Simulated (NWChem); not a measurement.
System: CH$_{8}$AlP; SMILES of its parts P.[CH3][AlH2]

NWChem input:

```
start job
memory heap 200 mb stack 900 mb global 1100 mb
geometry units angstroms noautosym nocenter noautoz
  Al    -0.818981     0.828127    -0.101805
  H     -1.777570     0.794297     1.186905
  H     -1.494731     0.511922    -1.524584
  C      0.837730     1.903546    -0.040568
  H      0.586555     2.970325    -0.177756
  H      1.550620     1.644919    -0.841097
  H      1.365816     1.828645     0.924563
  P      0.087012    -1.538825     0.239258
  H      0.779947    -1.871641     1.431891
  H      1.003344    -2.091984    -0.692220
  H     -0.862139    -2.591979     0.248641
end
basis spherical
  * library 6-31g*
end
dft
  xc b3lyp
  iterations 150
end
property
  shielding 8 1 2 4 5 6 8 9 11
end
task dft property
```

Excerpt of the output:

```
             Northwest Computational Chemistry Package (NWChem) 7.3.0
             --------------------------------------------------------

                             Geometry "geometry" -> ""
                             -------------------------

 Output coordinates in angstroms (scale by  1.889725989 to convert to a.u.)

  No.       Tag          Charge          X              Y              Z
 ---- ---------------- ---------- -------------- -------------- --------------
    1 Al                  13.0000    -0.81898100     0.82812700    -0.10180500
    2 H                    1.0000    -1.77757000     0.79429700     1.18690500
    3 H                    1.0000    -1.49473100     0.51192200    -1.52458400
    4 C                    6.0000     0.83773000     1.90354600    -0.04056800
    5 H                    1.0000     0.58655500     2.97032500    -0.17775600
    6 H                    1.0000     1.55062000     1.64491900    -0.84109700
    7 H                    1.0000     1.36581600     1.82864500     0.92456300
    8 P                   15.0000     0.08701200    -1.53882500     0.23925800
    9 H                    1.0000     0.77994700    -1.87164100     1.43189100
   10 H                    1.0000     1.00334400    -2.09198400    -0.69222000
   11 H                    1.0000    -0.86213900    -2.59197900     0.24864100

 Effective nuclear repulsion energy (a.u.)     142.5752801804

                              NWChem Property Module
                              ----------------------

  itol2e modified to match energy
  convergence criterion.

                                 NWChem DFT Module
                                 -----------------

 Summary of "ao basis" -> "ao basis" (spherical)
 ------------------------------------------------------------------------------
       Tag                 Description            Shells   Functions and Types
 ---------------- ------------------------------  ------  ---------------------
 Al                          6-31g*                  8       18   4s3p1d
 H                           6-31g*                  2        2   2s
 C                           6-31g*                  6       14   3s2p1d
 P                           6-31g*                  8       18   4s3p1d

  itol2e modified to match energy
  convergence criterion.

            General Information
            -------------------
          SCF calculation type: DFT
          Wavefunction type:  closed shell.
          No. of atoms     :    11
          No. of electrons :    42
           Alpha electrons :    21
            Beta electrons :    21
          Charge           :     0
          Spin multiplicity:     1
          Use of symmetry is: off; symmetry adaption is: off
          Maximum number of iterations: 150
          AO basis - number of functions:    66
                     number of shells:    38
          Convergence on energy requested:  1.00D-07
          Convergence on density requested:  1.00D-05
          Convergence on gradient requested:  5.00D-04

              XC Information
              --------------
                         B3LYP Method XC Potential
                     Hartree-Fock (Exact) Exchange  0.200
                        Slater Exchange Functional  0.800 local
                    Becke 1988 Exchange Functional  0.720 non-local
              Lee-Yang-Parr Correlation Functional  0.810
                  VWN I RPA Correlation Functional  0.190 local

[...]

          -----------------------------------------
          Chemical Shielding Tensors (GIAO, in ppm)
          -----------------------------------------

                                NWChem CPHF Module
                                ------------------

  scftype          =     RHF
  nclosed          =       21
  nopen            =        0
  variables        =      945
  # of vectors     =        3
  tolerance        = 0.10D-03
  level shift      = 0.00D+00
  max iterations   =       50
  max subspace     =       30

 SCF residual:    2.4574510668394956E-005

Iterative solution of linear equations
  No. of variables      945
  No. of equations        3
  Maximum subspace       30
        Iterations       50
       Convergence  1.0D-04

   iter   nsub   residual    time
   ----  ------  --------  ---------
     1      3    3.33D-01      16.7
     2      6    1.37D-02      18.8
     3      9    5.10D-04      20.9
     4     12    2.04D-05      23.1

      Atom:    1  Al
        Diamagnetic
    796.4338     -2.5163      0.7233
     -2.5163    802.9635     -1.4025
      0.7233     -1.4025    792.2372

        Paramagnetic
   -281.8624     30.2672      3.0386
     30.2672   -336.3803      2.6800
      3.0386      2.6800   -340.9622

        Total Shielding Tensor
    514.5715     27.7508      3.7619
     27.7508    466.5831      1.2774
      3.7619      1.2774    451.2750

           isotropic =     477.4765
          anisotropy =      74.9870

          Principal Components and Axis System
                 1           2           3
              527.4679    453.9480    451.0137

      1         0.9083     -0.4051     -0.1042
      2         0.4151      0.9038      0.1046
      3         0.0518     -0.1382      0.9890

      Atom:    2  H
        Diamagnetic
     29.7254     -1.4322     -5.6789
     -1.4322     26.6881      0.4373
     -5.6789      0.4373     29.8827

        Paramagnetic
     -1.0966      0.9097      1.9893
      0.9097     -0.5557     -0.3997
      1.9893     -0.3997     -2.0725

        Total Shielding Tensor
     28.6287     -0.5226     -3.6896
     -0.5226     26.1324      0.0377
     -3.6896      0.0377     27.8103

           isotropic =      27.5238
          anisotropy =       6.6562

          Principal Components and Axis System
                 1           2           3
               31.9613     26.1646     24.4456

      1         0.7452     -0.0739      0.6627
      2        -0.0711      0.9794      0.1891
      3        -0.6630     -0.1880      0.7246

      Atom:    3  C
        Diamagnetic
    251.0366      5.7989      0.2354
      5.7989    249.0934     -0.0275
      0.2354     -0.0275    243.0361

        Paramagnetic
    -50.7058    -11.4777      0.1156
    -11.4777    -48.2435     -0.3918
      0.1156     -0.3918    -40.3790

        Total Shielding Tensor
    200.3308     -5.6788      0.3510
     -5.6788    200.8499     -0.4192
      0.3510     -0.4192    202.6570

           isotropic =     201.2792
          anisotropy =       7.6145

          Principal Components and Axis System
                 1           2           3
              206.3555    202.5767    194.9054

      1        -0.6831     -0.1042      0.7229
      2         0.7156      0.1023      0.6909
      3        -0.1459      0.9893      0.0046

      Atom:    4  H
        Diamagnetic
     25.3129     -0.3495      0.2868
     -0.3495     40.0427     -1.8179
      0.2868     -1.8179     23.1363

        Paramagnetic
      4.1185     -1.0733     -0.0823
     -1.0733     -0.3483      0.5454
     -0.0823      0.5454      5.9079

        Total Shielding Tensor
     29.4314     -1.4229      0.2045
     -1.4229     39.6945     -1.2725
      0.2045     -1.2725     29.0442

           isotropic =      32.7233
          anisotropy =      10.9736

          Principal Components and Axis System
                 1           2           3
               40.0391     29.2405     28.8904

      1        -0.1342      0.9856     -0.1033
      2         0.9841      0.1448      0.1029
      3        -0.1164      0.0878      0.9893

      Atom:    5  H
        Diamagnetic
     32.5303      0.3969     -7.5498
      0.3969     26.2690      1.0185
     -7.5498      1.0185     29.8361

        Paramagnetic
      1.4851     -0.7672      2.4791
     -0.7672      4.3046     -0.0321
      2.4791     -0.0321      3.7287

        Total Shielding Tensor
     34.0154     -0.3703     -5.0707
     -0.3703     30.5737      0.9864
     -5.0707      0.9864     33.5648

           isotropic =      32.7179
          anisotropy =       9.3832

          Principal Components and Axis System
                 1           2           3
               38.9734     30.5769     28.6035

      1         0.7146      0.2435      0.6558
      2        -0.1126      0.9653     -0.2358
      3        -0.6905      0.0946      0.7172

      Atom:    6  P
        Diamagnetic
    967.3369     -0.3690      0.0972
     -0.3690    969.5100     -0.3234
      0.0972     -0.3234    966.8183

        Paramagnetic
   -424.9602      3.4726     -0.5842
      3.4726   -432.3947      1.3588
     -0.5842      1.3588   -423.0053

        Total Shielding Tensor
    542.3767      3.1036     -0.4870
      3.1036    537.1152      1.0353
     -0.4870      1.0353    543.8129

           isotropic =     541.1016
          anisotropy =       4.3042

          Principal Components and Axis System
                 1           2           3
              543.9711    543.8143    535.5196

      1        -0.0959      0.9041     -0.4165
      2         0.1061      0.4253      0.8988
      3         0.9897      0.0420     -0.1367

      Atom:    7  H
        Diamagnetic
     27.8908     -1.9040      6.7890
     -1.9040     25.7652     -3.6235
      6.7890     -3.6235     35.5580

        Paramagnetic
     -0.0914      0.7057     -2.8644
      0.7057      0.8342      1.0476
     -2.8644      1.0476     -3.3861

[...]
```

Level: B3LYP/6-31G* (spherical d), GIAO. The geometry was optimised at PBE0/def2-SVP. The output numbers the shielded atoms by their place in the input's list. The printed shielding anisotropy is the first printed principal value minus the mean of the other two.
